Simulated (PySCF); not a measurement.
Intended: C3H10Si, singlet, geometry from GFN2-xTB, PBE0/6-31G, IEF-PCM(water) (PySCF).

Here is a job for PySCF.
```python
from pyscf import gto, scf, dft, solvent

mol = gto.Mole()
mol.atom = '''
    Si    0.04073386    0.17469617    0.35760769
    C    -0.93632647    1.32546107   -0.80177407
    C     1.76177314   -0.16137959   -0.38276361
    C    -0.89668414   -1.46959913    0.55913497
    H     0.19093871    0.81888293    1.67627503
    H    -1.06720294    0.88307136   -1.78560862
    H    -1.92471659    1.53808017   -0.40553043
    H    -0.42708050    2.27506278   -0.93614693
    H     2.34594781   -0.81535313    0.25769678
    H     1.69096143   -0.63686916   -1.35727020
    H     2.32361540    0.75923791   -0.50896835
    H    -1.02667810   -1.97421212   -0.39440320
    H    -1.88430148   -1.31146644    0.98190793
    H    -0.36433298   -2.14907487    1.21795656
'''
mol.basis = '6-31g'
mol.verbose = 4
mol.build()

mf = dft.RKS(mol)
mf.xc = 'pbe0'
mf = mf.PCM()
mf.with_solvent.method = 'IEF-PCM'
mf.with_solvent.eps = 1.78
mf.kernel()
```

The log (banner, timings and long lists left out):

```
PySCF version 2.14.0

[INPUT] verbose = 4
[INPUT] num. atoms = 14
[INPUT] num. electrons = 42
[INPUT] charge = 0
[INPUT] spin (= nelec alpha-beta = 2S) = 0
[INPUT] symmetry False subgroup None
[INPUT] Mole.unit = angstrom
[INPUT] Symbol           X                Y                Z      unit          X                Y                Z       unit  Magmom
[...]
nuclear repulsion = 173.767961748012
number of shells = 42
number of NR pGTOs = 152
number of NR cGTOs = 60
basis = 6-31g
ecp = {}

******** <class 'pyscf.solvent._attach_solvent.PCMRKS'> ********
method = PCMRKS
initial guess = minao
damping factor = 0
level_shift factor = 0
DIIS = <class 'pyscf.scf.diis.CDIIS'>
diis_start_cycle = 1
diis_space = 8
diis_damp = 0
SCF conv_tol = 1e-09
SCF conv_tol_grad = None
SCF max_cycles = 50
direct_scf = True
direct_scf_tol = 1e-13
XC library pyscf.dft.libxc version 7.1.2
    S. Lehtola, C. Steigemann, M. J. T. Oliveira, and M. A. L. Marques,  SoftwareX 7, 1–5 (2018)
XC functionals = pbe0
    C. Adamo and V. Barone,  J. Chem. Phys. 110, 6158 (1999)
    M. Ernzerhof and G. E. Scuseria,  J. Chem. Phys. 110, 5029 (1999)
radial grids:
    Treutler-Ahlrichs [JCP 102, 346 (1995); DOI:10.1063/1.469408] (M4) radial grids

becke partition: Becke, JCP 88, 2547 (1988); DOI:10.1063/1.454033
pruning grids: <function nwchem_prune>
grids dens level: 3
symmetrized grids: False
atomic radii adjust function: <function treutler_atomic_radii_adjust>
small_rho_cutoff = 0
******** <class 'pyscf.solvent.pcm.PCM'> (In testing) ********

WARN: PCM is an experimental feature. It is still in testing.
Features and APIs may be changed in the future.

lebedev_order = 29 (302 grids per sphere)
eps = 1.78
frozen = False
Set gradient conv threshold to 3.16228e-05
Initial guess from minao.
tot grids = 159616
PCM E_diel = -0.000163654142943964
Solvent Energy = -0.000163654142943964
init E= -409.437552391511
[...]
PCM E_diel = -0.000944355550720782
Solvent Energy = -0.000944355550720782
cycle= 1 E= -409.444540452856  delta_E= -0.00699  |g|= 0.484  |ddm|= 2.95
[...]
PCM E_diel = -0.000448585753151459
Solvent Energy = -0.000448585753151459
cycle= 2 E= -409.434138812128  delta_E= 0.0104  |g|= 0.512  |ddm|= 0.867
[...]
PCM E_diel = -0.000510635221853163
Solvent Energy = -0.000510635221853163
cycle= 3 E= -409.50634207528  delta_E= -0.0722  |g|= 0.0109  |ddm|= 0.461
[...]
PCM E_diel = -0.000524804355065146
Solvent Energy = -0.000524804355065146
cycle= 4 E= -409.506385324721  delta_E= -4.32e-05  |g|= 0.00233  |ddm|= 0.0235
[...]
PCM E_diel = -0.000520360216760781
Solvent Energy = -0.000520360216760781
cycle= 5 E= -409.506387604313  delta_E= -2.28e-06  |g|= 0.000351  |ddm|= 0.00495
[...]
PCM E_diel = -0.000520176458807348
Solvent Energy = -0.000520176458807348
cycle= 6 E= -409.506387653704  delta_E= -4.94e-08  |g|= 7.42e-05  |ddm|= 0.000768
[...]
PCM E_diel = -0.000520260301214061
Solvent Energy = -0.000520260301214061
cycle= 7 E= -409.506387655944  delta_E= -2.24e-09  |g|= 6.29e-06  |ddm|= 0.000154
[...]
PCM E_diel = -0.000520259805460878
Solvent Energy = -0.000520259805460878
cycle= 8 E= -409.506387655957  delta_E= -1.38e-11  |g|= 2.35e-06  |ddm|= 1.3e-05
[...]
PCM E_diel = -0.000520259524568889
Solvent Energy = -0.000520259524568889
Extra cycle  E= -409.506387655958  delta_E= -6.82e-13  |g|= 2.82e-06  |ddm|= 4.69e-06
converged SCF energy = -409.506387655958
```

Task: Why isn't this the intended calculation, and what should change?

Result: The optical dielectric constant of water was typed for the static one. The run ends without an error, but with the wrong result: -409.50639 Eh against -409.50747 Eh for the correct input (0.68 kcal/mol). Mend: 78.3553.
```diff
 mf.with_solvent.method = 'IEF-PCM'
-mf.with_solvent.eps = 1.78
+mf.with_solvent.eps = 78.3553
 mf.kernel()
```
